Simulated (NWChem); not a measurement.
BNH₆; SMILES of its parts B.N

```xyz
8

B      0.0000     0.0000     0.9161
H      0.8345     0.8345     1.2417
H     -1.1400     0.3055     1.2417
H      0.3055    -1.1400     1.2417
N      0.0000     0.0000    -0.7196
H      0.9188    -0.2462    -1.0894
H     -0.2462     0.9188    -1.0894
H     -0.6726    -0.6726    -1.0894
```
Atoms are numbered in this order, from 1.

All runs: NWChem. Pople sets run with spherical d functions. Structure relaxed at the PBE0/def2-SVP level.

Problem. Taking B3LYP/6-311++G** as the yardstick, which of these has the fewest basis functions while keeping “highest occupied level (eV)” within 0.2 eV of it: B3LYP/6-31G*; B3LYP/3-21G; B3LYP/6-31+G*; B3LYP/6-311G**; B3LYP/STO-3G?

Solution. B3LYP/6-31+G*.
| level | basis functions | highest occupied level (eV) |
|---|---|---|
| B3LYP/STO-3G | 16 | -5.36 |
| B3LYP/3-21G | 30 | -7.15 |
| B3LYP/6-31G* | 40 | -7.19 |
| B3LYP/6-31+G* | 48 | -7.48 |
| B3LYP/6-311G** | 72 | -7.53 |
| B3LYP/6-311++G** | 86 | -7.57 |

The yardstick is one finite set, not the basis-set limit.
